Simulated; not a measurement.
The numbers below are computed, except where a source is named.
The calcium ion Ca3+, configuration [Ne] 3s2 3p4.75 4p0.25 (fractional occupations, a model configuration).

Level of theory: non-relativistic Kohn-Sham, r2SCAN, spin-unpolarised, spherical densities, point nucleus; meta-GGA in the generalised Kohn-Sham scheme (a radial shooting solver on a logarithmic mesh with Libxc functionals).

Energy parts (Ry):
total: -1349.15825
kinetic: 1347.95109
electron-nucleus: -3148.80665
Hartree: 521.49025
exchange-correlation: -69.79294

Orbitals (lengths in bohr, moments of r in powers of bohr):
orbital  occ.  eigenvalue (Ry)      <r>      <r^4>
1s          2        -292.9279  0.07738  0.0001663
2s          2        -33.49873   0.3652    0.04417
2p          6        -27.73791   0.3277    0.03665
3s          2         -6.06762    1.125      3.301
3p       4.75         -4.58159    1.198      4.620
4p       0.25         -1.41066    3.338      225.0

The highest occupied level is 4p at -19.193 eV. Virial ratio -V/T = 2.00090.

The calculation behind this took 0.06 s of wall time on one thread (processor not recorded).
